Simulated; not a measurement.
Caution: the restricted solution is unstable towards spin-unrestricted or complex orbitals, so a lower solution exists and this singlet may not be the ground state. This singlet is an excited state, 0.71 eV above the relaxed triplet at the level frozen-core fic-MRCISD+Q@CASSCF(2e,2o)/cc-pVTZ.

A geometry relaxed with B3LYP-D3(BJ)/def2-TZVP, charge 1, multiplicity 1:

```xyz
4

C     -0.7442     0.0050    -0.0871
C      0.5023    -0.0032     0.0583
S      2.0545    -0.0126     0.2360
H     -1.8126     0.0108    -0.2071
```

Question: Write the SMILES of this molecule.

Answer: `C#C[S+]`
